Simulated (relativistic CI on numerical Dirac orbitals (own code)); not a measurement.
**One change at a time: Md64+**

Base calculation: Dirac-Coulomb-Breit CI, KLI orbitals optimised for each configuration, QED by a radiative potential, unscaled Slater integrals.

Configurations in the expansion (outside the closed core [Ar] 3d10): 4s²4p⁶4d, 4s²4p⁶4f, 4s²4p⁵4d², 4s²4p⁵4d4f, 4s4p⁶4d², 4s4p⁶4d4f, 4s²4p⁶5s, 4s²4p⁶5p, 4p⁶4d³, 4p⁵4d⁴, 4p⁵4d³4f, 4s4p⁶4f², 4s4p⁵4f³, 4p⁶4f³. Double excitations out of closed p, d and f shells are left out; levels of such configurations are missing from the list, as are those of other unlisted configurations, and high levels can miss mixing partners.

The lowest level and the first level of each name with at least 55 % of one term (blank where a level has no safe partner in the second run):

```
            Level  Base (eV)  Shift (eV)
   4s²4p⁶4d ²D3/2      0.000       0.000
   4s²4p⁶4d ²D5/2     97.715      +1.623
 4s²4p⁵4d² ⁴D°1/2    258.653      +1.059
 4s²4p⁵4d² ⁴G°9/2    352.701      +3.005
4s²4p⁵4d² ²H°11/2    359.878      +3.339
 4s²4p⁵4d² ²G°9/2    372.551      +3.029
 4s²4p⁵4d² ²P°1/2    401.217      +2.596
  4s²4p⁶4f ²F°5/2    428.914      +2.801
  4s²4p⁶4f ²F°7/2    432.234      +3.852
4s²4p⁵4d² ⁴G°11/2    449.820      +4.739
 4s²4p⁵4d4f ⁴G5/2    645.770      +3.657
 4s²4p⁵4d4f ⁴D1/2    661.727      +3.590
```

At this charge energies of transitions that change n are usually good to better than 1 %, and those within a shell (Δn = 0) to a few per cent.

Problem. One thing was changed in a second run, which moved the levels as shown. Which?
A. non-relativistic limit
B. QED terms removed
C. Breit term removed
D. valence Slater integrals scaled by 0.9
E. configuration mixing switched off

Solution. C. Breit term removed. The Breit term mainly narrows fine-structure intervals, so removing it widens them.

LS names give the leading component of a level, which can be under half, so a name can repeat, a term be missing and a line seem to break the LS rules.

Of two timed runs behind this, the shorter needed 1.4 s of wall time and the longer 1.7 s, on one thread of Arm Neoverse V2. The hosts were shared, so the times are rough.
